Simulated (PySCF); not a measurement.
# Computed structure and properties of [Yb(Cp)(CH3)2]−

System: [Yb(Cp)(CH3)2]− (singlet in the valence; each metal's 4f electrons, 14 of them, lie in its core potential, out of spins and levels); start: template (Cs). Method: PySCF 2.14.0, RKS PBE0, Yb lcecp-0-SVP with ECP60, C def2-SVP, H def2-SVP; non-relativistic Hamiltonian with scalar-relativistic core potentials where named; density fitting; no spin-orbit coupling.

Input of the relaxation:

```python
mol = gto.M(atom='''
Yb     0.00000     0.00000    -0.38365
C      0.00000     1.21000     2.00485
C     -1.15080     0.37390     2.00485
C     -0.71120    -0.97890     2.00485
C      0.71120    -0.97890     2.00485
C      1.15080     0.37390     2.00485
H      0.00000     2.30000     2.05485
H     -2.18740     0.71070     2.05485
H     -1.35190    -1.86070     2.05485
H      1.35190    -1.86070     2.05485
H      2.18740     0.71070     2.05485
C      1.89680     0.00000    -2.07845
H      1.82530     0.89000    -2.70365
H      2.85240     0.00000    -1.55415
H      1.82530    -0.89000    -2.70365
C     -1.89680     0.00000    -2.07845
H     -1.82530    -0.89000    -2.70365
H     -2.85240     0.00000    -1.55415
H     -1.82530     0.89000    -2.70365''',
    basis={'Yb': 'lcecp-0-SVP', 'C': 'def2-SVP', 'H': 'def2-SVP'},
    ecp={'Yb': 'lcecp-0-SVP'},
    charge=-1, spin=0)
mf = dft.RKS(mol, xc='PBE0')
mf.grids.atom_grid = (50, 194)  # f atoms: unpruned, at least (60, 302)
mf = mf.density_fit()  # fitting sets: Yb AutoAux, C def2-universal-JKFIT, H def2-universal-JKFIT
mf.conv_tol = 1e-08; mf.max_cycle = 55
mf.kernel(dm0)  # dm0: converged density of the start geometry
# quasi-Newton relaxation in Cartesian coordinates to a largest gradient under 0.00045 Eh/bohr, steps kept in the point group
```

Run from Python with OMP_NUM_THREADS=4; the lines above give its settings. Where DIIS fails, smearing, a level shift and second-order steps follow.
It took 9.4 min on 4 threads of Intel(R) Xeon(R) Processor @ 2.50GHz (Skylake/Cascade Lake), on a shared host, from the converged density of the start.

Course of the relaxation:

| step | energy above end (eV) | largest force component within the symmetry (eV/Å) |
| --- | --- | --- |
| 0 | 0.4540 | 2.037 |
| 1 | 0.2751 | 1.558 |
| 2 | 0.1147 | 0.824 |
| 3 | 0.0537 | 0.447 |
| 4 | 0.0229 | 0.238 |
| 5 | 0.0123 | 0.141 |
| 6 | 0.0092 | 0.103 |
| 7 | 0.0077 | 0.081 |
| 12 | 0.0021 | 0.070 |
| 13 | 0.0014 | 0.057 |
| 14 | 0.0006 | 0.030 |
| 15 | 0.0002 | 0.027 |
| 16 | 0.0000 | 0.026 |
| 17 | 0.0000 | 0.023 |
(The steps between are left out.)

Relaxed geometry (Cs):

```xyz
19

Yb    0.0000   -0.0023   -0.5867
C     0.0000    1.2039    2.0409
C    -1.1459    0.3720    2.0440
C    -0.7085   -0.9727    2.0463
C     0.7085   -0.9727    2.0463
C     1.1459    0.3720    2.0440
H     0.0000    2.2966    2.0602
H    -2.1850    0.7070    2.0434
H    -1.3534   -1.8543    2.0609
H     1.3534   -1.8543    2.0609
H     2.1850    0.7070    2.0434
C     2.1453   -0.0008   -2.0541
H     2.1893    0.8856   -2.7252
H     3.1160   -0.0104   -1.5141
H     2.1805   -0.8755   -2.7409
C    -2.1453   -0.0008   -2.0541
H    -2.1805   -0.8755   -2.7409
H    -3.1160   -0.0104   -1.5141
H    -2.1893    0.8856   -2.7252
```

```
      contact      Å
  Yb1–C2 (Cp)  2.891
Yb1–C12 (CH3)  2.599
Yb1–C16 (CH3)  2.599
```

On the finer grid (75, 302):

```json
{
  "HOMO": "not given (4f levels lie in the core)",
  "LUMO": "not given (4f levels lie in the core)",
  "Dipole about the centre of mass": "2.11 D",
  "Set of Mulliken populations of Yb1 outside the core potential": "s 2.41, p 6.33, d 0.65, f 0.01",
  "D3(BJ) dispersion energy (not in the energies)": "-0.393 eV"
}
```

| atom | Mulliken (e) | Löwdin (e) | spin (e) |
| --- | --- | --- | --- |
| Yb1 | 0.60 | 0.34 | 0.00 |
| C2 | -0.14 | -0.12 | 0.00 |
| C3 | -0.09 | -0.10 | 0.00 |
| C4 | -0.12 | -0.11 | 0.00 |
| C5 | -0.12 | -0.11 | 0.00 |
| C6 | -0.09 | -0.10 | 0.00 |
| H7 | -0.01 | 0.02 | 0.00 |
| H8 | 0.00 | 0.03 | 0.00 |
| H9 | -0.01 | 0.02 | 0.00 |
| H10 | -0.01 | 0.02 | 0.00 |
| H11 | 0.00 | 0.03 | 0.00 |
| C12 | -0.51 | -0.48 | 0.00 |
| H13 | 0.00 | 0.01 | 0.00 |
| H14 | 0.00 | 0.01 | 0.00 |
| H15 | 0.00 | 0.01 | 0.00 |
| C16 | -0.51 | -0.48 | 0.00 |
| H17 | 0.00 | 0.01 | 0.00 |
| H18 | 0.00 | 0.01 | 0.00 |
| H19 | 0.00 | 0.01 | 0.00 |

The 4f levels lie in the core potential and are missing.

No frequency check is given here. The steps kept the symmetry Cs of the start, so a lower state may lie off it.

Taking off one Cp (charge -1, singlet; the rest: singlet) in vacuum, both parts rigid, costs 2.86 eV; the small basis without counterpoise inflates it.

Rigid scan of Cp along the line from its metal, all other atoms held (where the atom bridges, its other bond changes as well):

```json
{"distance to the ring centre (Å)": "2.34", "energy (eV)": "0.332"}
{"distance to the ring centre (Å)": "2.44", "energy (eV)": "0.131"}
{"distance to the ring centre (Å)": "2.54", "energy (eV)": "0.029"}
{"distance to the ring centre (Å)": "2.64", "energy (eV)": "0.000"}
{"distance to the ring centre (Å)": "2.74", "energy (eV)": "0.022"}
{"distance to the ring centre (Å)": "2.84", "energy (eV)": "0.081"}
{"distance to the ring centre (Å)": "3.04", "energy (eV)": "0.261"}
{"distance to the ring centre (Å)": "3.34", "energy (eV)": "0.591"}
{"distance to the ring centre (Å)": "3.74", "energy (eV)": "1.012"}
{"distance to the ring centre (Å)": "4.24", "energy (eV)": "1.431"}
```

Taking off one CH3 (charge -1, singlet; the rest: singlet) in vacuum, both parts rigid, costs 3.85 eV; the small basis without counterpoise inflates it.

Rigid scan of CH3 along the line from its metal, all other atoms held (where the atom bridges, its other bond changes as well):

```csv
distance to C12 (Å),energy (eV)
2.30,0.311
2.40,0.122
2.50,0.027
2.60,0.000
2.70,0.023
2.80,0.080
3.00,0.258
3.30,0.592
3.70,1.036
4.20,1.504
```

One start shape was tried, so this needn't be the lowest isomer.

An lcecp potential fixes the number of 4f electrons, so in runs with it no electron can move into or out of that shell.
